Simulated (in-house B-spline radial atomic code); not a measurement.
## Solving the quasi-particle equation for 6p of the uranium ion U⁶⁺

Configuration [Xe] 4f14 5d10 6s2 6p6, start PBE, empty levels kept to 294 hartree. Computed with a B-spline radial code for spherical atoms: all electrons, scalar-relativistic (spin-free one-electron X2C), finite nucleus, each spin shell either full or empty, empty states to l = 9 with an (l + 1/2)⁻⁴ tail; G0W0 by contour deformation at full frequency.

Without the two-electron picture change, the correlation of inner shells comes somewhat too large for so heavy an element.

Spin-orbit coupling, left out, splits p levels strongly here.

Spin-orbit coupling splits this shell strongly; the level is its average.

At the mean-field level ε = -86.227 eV the matrix elements are Σx = -29.677 eV, v_xc = -23.684 eV and Σc(ε) = -1.37 eV, and the slope of the correlation self-energy is dΣc/dω = -0.0641. The quasi-particle energy solves E = ε + Σx − v_xc + Σc(E).

(1) What does the linearised equation give?

(2) How does that compare with the full solution and with static screening?

## Answers

(1) Z = 1/(1 − dΣc/dω) = 1/1.0641 = 0.9398. The first-order shift is Σx − v_xc + Σc(ε) = -29.677 − (-23.684) + (-1.37) = -7.363 eV, so E ≈ ε + Z × shift = -86.227 + 0.9398 × (-7.363) = -93.147 eV.

(2) Solving the equation at full frequency dependence gives E = -93.071 eV, where Σc = -0.851 eV and the weight is 0.913; the linearised value is off by 76 meV. Leaving Z out would give -93.590 eV. Static COHSEX puts -4.045 eV in place of Σc and gives -96.265 eV, 3.19 eV deeper.

Time and hardware: the run behind this took 4.5 s of wall time on one thread of Arm Neoverse N1. The host was shared, so the time is rough.
